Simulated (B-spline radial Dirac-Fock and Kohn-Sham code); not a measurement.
Fm³¹⁺: eigenvalues, ΔSCF and the reference

System: fermium as Fm³¹⁺, [Xe] 4f14 5d1.

The density-functional columns are spherical, spin-unpolarised Dirac-Kohn-Sham results without Breit or QED terms: −ε is minus the orbital energy of the initial state and ΔSCF the difference of two total energies. The reference in the last column comes from Dirac-Fock ΔSCF + Breit + QED. All numbers are from a B-spline atomic structure program, in eV; a selection of levels is shown. For the 1s level of heavy atoms much of the gap between ΔSCF and the reference is the Breit and QED part, -992.2 eV here; for other levels the error of the functional can be larger.

| level | LDA −ε | LDA ΔSCF | Dirac-Fock |
| --- | --- | --- | --- |
| 1s | 142961.1 | 143867.5 | 142868.0 |
| 2s | 28333.1 | 28523.2 | 28532.5 |
| 2p1/2 | 27482.2 | 27730.1 | 27589.9 |
| 2p3/2 | 21641.2 | 21825.9 | 21814.3 |
| 3s | 8006.7 | 8074.6 | 8148.1 |
| 3p1/2 | 7607.7 | 7680.9 | 7719.9 |
| 3p3/2 | 6229.4 | 6292.0 | 6345.9 |
| 3d3/2 | 5598.9 | 5672.2 | 5688.6 |
| 3d5/2 | 5333.5 | 5403.4 | 5427.3 |
| 4s | 2772.7 | 2808.8 | 2860.7 |
| 4p1/2 | 2586.2 | 2622.6 | 2661.4 |
| 4p3/2 | 2205.6 | 2238.7 | 2279.6 |
| 4d3/2 | 1910.0 | 1943.7 | 1966.4 |
| 4d5/2 | 1841.6 | 1874.4 | 1897.9 |
| 4f5/2 | 1453.2 | 1487.9 | 1488.7 |
| 4f7/2 | 1433.7 | 1468.1 | 1469.9 |
| 5s | 1255.7 | 1276.8 | 1283.4 |
| 5p1/2 | 1174.1 | 1194.9 | 1190.3 |
| 5p3/2 | 1055.5 | 1074.4 | 1072.7 |
| 5d | 916.5 | 934.5 | 931.8 |

Values without a named source are computed, but for edge energies of neutral atoms, which are taken from tables.
